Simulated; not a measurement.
The structure below was handed to an optimiser as a first guess. H9Si4 (intended: SMILES [SiH2][SiH2][SiH2][SiH3]), all coordinates scaled by 1.25.

```xyz
13

Si     3.6210     1.4487     0.7648
Si     1.1059     1.1674    -0.5352
Si    -0.4373    -1.1720     0.2298
Si    -3.3041    -1.0609    -0.1041
H      4.7379    -0.0079     0.8551
H      4.7354     2.8785     0.5087
H      0.1377     2.6881    -0.1227
H      1.1634     1.2345    -2.3838
H      0.2540    -2.6343    -0.6512
H     -0.0333    -1.5183     1.9935
H     -4.2025    -1.2239     1.4848
H     -3.8049     0.5499    -0.8192
H     -3.9731    -2.3498    -1.2202
```
Charge 0, spin multiplicity 2.

Method: PBE0/def2-TZVP, unrestricted.

After 41 energy evaluations the energy has fallen by 202.3 kcal/mol and the intended bonds are there. Against the start: Newly counted as bonds: Si1–Si2 (2.85 → 2.33 Å), Si1–H5 (1.84 → 1.49 Å), Si1–H6 (1.83 → 1.49 Å), Si2–Si3 (2.91 → 2.34 Å), Si2–H7 (1.85 → 1.49 Å), Si2–H8 (1.85 → 1.49 Å), Si3–Si4 (2.89 → 2.34 Å), Si3–H9 (1.84 → 1.49 Å), and likewise Si3–H10, Si4–H11, Si4–H12 and Si4–H13. The end point (C1): minimum.

Final geometry:
```xyz
13

Si     2.9893     0.9733     0.5285
Si     0.7400     1.0987    -0.0491
Si    -0.2992    -0.9750     0.2757
Si    -2.5715    -0.8894    -0.2823
H      3.7270    -0.1285    -0.1479
H      3.7536     2.2459     0.4081
H      0.0891     2.1193     0.8193
H      0.5486     1.5243    -1.4675
H      0.3828    -1.9984    -0.5666
H     -0.1477    -1.3797     1.7018
H     -3.2620     0.1213     0.5635
H     -2.7278    -0.5008    -1.7097
H     -3.2222    -2.2113    -0.0735
```

At the end point <S²> = 0.75. Bonds are judged by distance (1.2 times the sum of covalent radii, 1.32 for bridging hydrogen, 1.5 where pieces are held stiffly; atoms across a flat four-ring of two O, N, S or halogen bridges, and doubly bridged s-block atoms, are not joined).
